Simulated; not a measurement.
All-electron atom: Zr in [Kr] 4d2 5s2 (the NIST ground configuration). Method: Dirac Kohn-Sham, PBE, spin-unpolarised, spherical densities, finite nucleus; open shells fill j = l - 1/2 first; Fermi nuclear charge, rms radius 4.2694 fm; computed with a radial shooting solver on a logarithmic mesh with Libxc functionals.

Normalised radial functions P(r) = r R(r) (large component), r in bohr:

| r | 4s1/2 | 4d3/2 | 5p1/2 |
|---|---|---|---|
| 0.002685 | 0.0715 | 0.0000 | 0.0008 |
| 0.004202 | 0.1028 | 0.0000 | 0.0016 |
| 0.00663 | 0.1429 | 0.0001 | 0.0034 |
| 0.01046 | 0.1854 | 0.0004 | 0.0071 |
| 0.01637 | 0.2120 | 0.0013 | 0.0143 |
| 0.02583 | 0.1878 | 0.0043 | 0.0278 |
| 0.04075 | 0.0642 | 0.0138 | 0.0486 |
| 0.0643 | -0.1647 | 0.0399 | 0.0700 |
| 0.1006 | -0.3502 | 0.0988 | 0.0681 |
| 0.1588 | -0.1938 | 0.2009 | 0.0093 |
| 0.2505 | 0.3439 | 0.2954 | -0.0886 |
| 0.3921 | 0.5144 | 0.2443 | -0.1008 |
| 0.6186 | -0.2609 | -0.0579 | 0.0564 |
| 0.9761 | -1.0219 | -0.4754 | 0.1981 |
| 1.54 | -0.7570 | -0.6843 | 0.0560 |
| 2.41 | -0.2025 | -0.5648 | -0.2735 |
| 3.803 | -0.0161 | -0.3135 | -0.4800 |
| 6 | -0.0002 | -0.1052 | -0.3787 |
| 9.391 | 0.0000 | -0.0179 | -0.1540 |
| 14.82 | 0.0000 | -0.0010 | -0.0254 |

4s1/2: eigenvalue -54.413 eV, 3 radial nodes at r = 0.0471, 0.191, 0.550 bohr, <r> = 1.21 bohr, 90 % of the charge inside 1.77 bohr. 4d3/2: eigenvalue -3.641 eV, 1 radial node at r = 0.579 bohr, <r> = 2.29 bohr, 90 % of the charge inside 3.80 bohr. 5p1/2 (empty): eigenvalue -1.530 eV, 3 radial nodes at r = 0.166, 0.544, 1.67 bohr, <r> = 5.08 bohr, 90 % of the charge inside 7.79 bohr.

Time and hardware: the calculation behind this took 0.13 s on one thread (processor not recorded).
